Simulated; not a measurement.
A geometry optimisation was started from the structure below. [GeF4]+, start shape: square pyramidal with the centre at the apex.

```xyz
5

Ge     0.0000     0.0000     0.5856
F      1.5698     0.0000    -0.1464
F      0.0000     1.5698    -0.1464
F     -1.5698     0.0000    -0.1464
F      0.0000    -1.5698    -0.1464
```
Charge +1, spin multiplicity 2.

Q: What does the optimisation end at, by PBE-D3(BJ)/def2-TZVP, unrestricted?

A: After 6 energy evaluations the energy has fallen by 47.8 kcal/mol and the intended bonds are there, in a shape that is square planar. The end point (D4h): first-order saddle, 108i cm⁻¹. The lowest imaginary mode moves mainly F2, F3, F4, F5.
Followed downhill from there, the structure relaxes by a further 15.5 kcal/mol and now the bonds are those of the previous point, in a shape that is tetrahedral (now against before: sorted bond angles differing by up to 65°). The end point (D2d): minimum.

Final distances Ge1–F2 1.732 Å, Ge1–F3 1.732 Å, Ge1–F4 1.732 Å, Ge1–F5 1.732 Å; angles at Ge1 107, 107, 107, 107, 115, 115°.

At the end point <S²> = 0.75. Bonds are judged by distance (1.2 times the sum of covalent radii, 1.32 for bridging hydrogen, 1.5 where pieces are held stiffly; atoms across a flat four-ring of two O, N, S or halogen bridges, and doubly bridged s-block atoms, are not joined).
